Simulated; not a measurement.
U LXXIX, 14 electrons, occupied as [Ne] 3s2 3p2.

Calculated with a radial shooting solver on a logarithmic mesh with Libxc functionals: non-relativistic Kohn-Sham, LDA (Slater exchange, Perdew-Wang correlation), spin-unpolarised, spherical densities, point nucleus; relativity is left out, which matters for an element this heavy.

Energy parts (hartree):
| part | energy |
|---|---|
| total | -17654.4835 |
| kinetic | 17652.9332 |
| electron-nucleus | -36430.9906 |
| Hartree | 1289.8088 |
| exchange-correlation | -166.2349 |

Orbitals (lengths in bohr, moments of r in powers of bohr; <r^-3> diverges for s and p1/2; r(max) is where P^2 peaks):
| orbital | occ. | eigenvalue (hartree) | r(max) | <r^-3> |
|---|---|---|---|---|
| 1s | 2 | -3953.923 | 0.01092 | - |
| 2s | 2 | -891.1991 | 0.05870 | - |
| 2p | 6 | -874.0006 | 0.04537 | 28800 |
| 3s | 2 | -374.5726 | 0.1516 | - |
| 3p | 2 | -368.0883 | 0.1411 | 7818 |
| 3d | 0 | -358.3187 | 0.1081 | 1448 |
| 4s | 0 | -204.6901 | 0.2922 | - |

The highest occupied level is 3p at -10016.2 eV. The density falls to 0.001 e/bohr^3 at r = 0.46 bohr. Virial ratio -V/T = 2.00009. The electron density at the nucleus is 5.614e+05 e/bohr^3. For comparison, the ionisation energy in NIST's Atomic Spectra Database is 11410 eV (theoretical). In exact Kohn-Sham theory the highest level is minus the ionisation energy; the functional's error, spin-orbit coupling or QED terms that a run lacks, the filling of open shells and the uncertainty of a tabulated value can all part the two.

Beside tabulated values, note that spin-unpolarised runs miss the spin-polarisation part of the exchange energy of open shells.

Run time: the run behind this took 0.06 s of wall time on one thread (processor not recorded).
